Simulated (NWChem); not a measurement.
```
          SMILES  formula       geometry optimised at
-  -------------  -------  --------------------------
A  C(#C)B(OC#N)F  C3HBFNO  B3LYP/6-31G* (spherical d)
B       OB1C=NC1  C2H4BNO  B3LYP/6-31G* (spherical d)
C        O=C=NBC  C2H4BNO  B3LYP/6-31G* (spherical d)
D       C#CB(N)O  C2H4BNO  B3LYP/6-31G* (spherical d)
```

Rank by dipole moment, lowest first, as NWChem gives it at CAM-B3LYP/def2-TZVP. Flexible species stand in one conformer each, which need not be the lowest.

D (0.91 D), C (1.94 D), B (2.71 D), A (3.27 D)
